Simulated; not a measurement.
Family: Si29H36 with surface Si-H replaced by Si-Cl. Isolated molecules, 0 K electronic values unless said otherwise. Each species was relaxed from one start; no search for lower structures was made at this level. All members: neutral, multiplicity 1. Level: PBE0-D3(BJ)/def2-SVP // PBE-D3(BJ)/def2-SVP, beside PBE-D3(BJ)/def2-SVP at the same geometries.

```json
[
 {"species": "Si29H27(Cl)9 nanodot, groups spread as far apart as possible", "HOMO–LUMO gap, PBE (eV)": "3.00", "HOMO–LUMO gap, PBE0-D3(BJ) (eV)": "4.64"},
 {"species": "Si29H30(Cl)6 nanodot, groups spread as far apart as possible", "HOMO–LUMO gap, PBE (eV)": "3.34", "HOMO–LUMO gap, PBE0-D3(BJ) (eV)": "4.97"},
 {"species": "Si29H34(Cl)2 nanodot, groups spread as far apart as possible", "HOMO–LUMO gap, PBE (eV)": "3.55", "HOMO–LUMO gap, PBE0-D3(BJ) (eV)": "5.16"},
 {"species": "Si29H32(Cl)4 nanodot, groups spread as far apart as possible", "HOMO–LUMO gap, PBE (eV)": "3.56", "HOMO–LUMO gap, PBE0-D3(BJ) (eV)": "5.17"},
 {"species": "Si29H35(Cl)1 nanodot, groups spread as far apart as possible", "HOMO–LUMO gap, PBE (eV)": "3.66", "HOMO–LUMO gap, PBE0-D3(BJ) (eV)": "withheld"},
 {"species": "Si29H36 nanodot", "HOMO–LUMO gap, PBE (eV)": "3.78", "HOMO–LUMO gap, PBE0-D3(BJ) (eV)": "5.35"}
]
```

Problem. Fit y = a + b·x, y being the HOMO–LUMO gap at the first level, to the 5 complete rows by least squares, with x = the PBE value in eV. Give a, b and the rms residual, and predict the withheld value.

Solution. Means of the 5 rows: x̄ = 3.446, ȳ = 5.058 eV. Σ(x − x̄)² = 0.34552 and Σ(x − x̄)(y − ȳ) = 0.31666, so b = 0.916 and a = ȳ − b·x̄ = 1.901 eV. The rms residual is 0.010 eV. At x = 3.66 the line gives 5.25 eV. The run for Si29H35(Cl)1 nanodot, groups spread as far apart as possible gave 5.26 eV, so the line is off by 0.01 eV, within twice the rms residual.

Codes: unnamed code.
